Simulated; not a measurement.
**Abstraction of H: SbHF2 + CH4GaO2 → SbF2 + CH5GaO2**

Gas-phase species: SbHF2 `[F][SbH][F]`, singlet; CH4GaO2 `C[O][Ga][OH]`, doublet; SbF2 `[F][Sb][F]`, doublet; CH5GaO2 `C[O][GaH][OH]`, singlet. A radical takes H: the energy is the difference in strength between the Sb–H bond broken and the Ga–H bond made.

Shapes, held fixed at every level: PBE0-D4/def2-TZVP. Flexible molecules stand in one conformer, not always the lowest. Programs: an electronic-structure code. Electronic energies: no zero-point or thermal term.

Q: Estimate ΔE of this reaction.

A: The highest level, CCSD(T)/def2-TZVPP, gives ΔE = -74.0 kJ/mol; the levels span -76.0 to -60.9. The column of differences is taken from that level and isn't an error. No measured value is set beside it here. Open shells run unrestricted. For atoms past krypton def2 sets carry core potentials with scalar relativity. Relativity is left out for Ga. Outer-core shells of Ga, Sb are correlated, in sets that cover them unevenly.

```json
{"level": "MP2/def2-TZVPP", "kind": "perturbation theory", "ΔE (kJ/mol)": "-75.9", "less CCSD(T)/def2-TZVPP": "-1.9"}
{"level": "PBE-D4/def2-TZVPP", "kind": "GGA", "ΔE (kJ/mol)": "-60.9", "less CCSD(T)/def2-TZVPP": "+13.1"}
{"level": "r2SCAN-D4/def2-TZVPP", "kind": "meta-GGA", "ΔE (kJ/mol)": "-66.1", "less CCSD(T)/def2-TZVPP": "+7.9"}
{"level": "B3LYP-D4/def2-TZVPP", "kind": "global hybrid", "ΔE (kJ/mol)": "-66.5", "less CCSD(T)/def2-TZVPP": "+7.5"}
{"level": "PBE0-D4/def2-TZVPP", "kind": "global hybrid", "ΔE (kJ/mol)": "-68.2", "less CCSD(T)/def2-TZVPP": "+5.8"}
{"level": "CCSD/def2-TZVPP", "kind": "coupled cluster or CI", "ΔE (kJ/mol)": "-76.0", "less CCSD(T)/def2-TZVPP": "-2.0"}
{"level": "CCSD(T)/def2-TZVPP", "kind": "coupled cluster or CI", "ΔE (kJ/mol)": "-74.0", "less CCSD(T)/def2-TZVPP": "0.0"}
```

Timing: 23 timed runs behind this (inputs of 3 to 9 atoms) took 1.6 s to 2.4 min of wall time each (median 4.3 s), on 2 threads of AMD EPYC 7R13 (where recorded), plus one NVIDIA H100 GPU for 3 of the runs. For example: PBE-D4/def2-TZVPP single point (4 runs), 1.6 to 3.2 s each on 2 threads; PBE0-D4/def2-TZVP vibrational analysis (3 runs), 14 s to 2.4 min each on 2 threads, plus one NVIDIA H100 GPU for one of the runs. Each time covers all that its run computed. Some hosts and some GPUs were shared, so the times are rough. The program was a development build.
